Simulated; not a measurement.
Q: Sg XCVII, configuration [Ne]. All-electron calculation, Dirac Kohn-Sham, PBE, spin-unpolarised, spherical densities, finite nucleus; Fermi nuclear charge, rms radius 5.97 fm (estimated from 0.836 A^(1/3) + 0.57 fm). Program: a radial shooting solver on a logarithmic mesh with Libxc functionals. Some entries of the table are withheld. Estimate them.

orbital,occ.,eigenvalue (eV),<r> (bohr)
1s1/2,2,-176432.3,0.01087
2s1/2,2,-43293.29,0.04414
2p1/2,2,(1),(2)
2p3/2,4,(3),(4)

A: 
(1) 2p1/2 eigenvalue (eV): -42550.79
(2) 2p1/2 <r> (bohr): 0.03473
(3) 2p3/2 eigenvalue (eV): -34330.06
(4) 2p3/2 <r> (bohr): 0.04663

Cost: the run behind this took 0.03 s on one thread (processor not recorded).
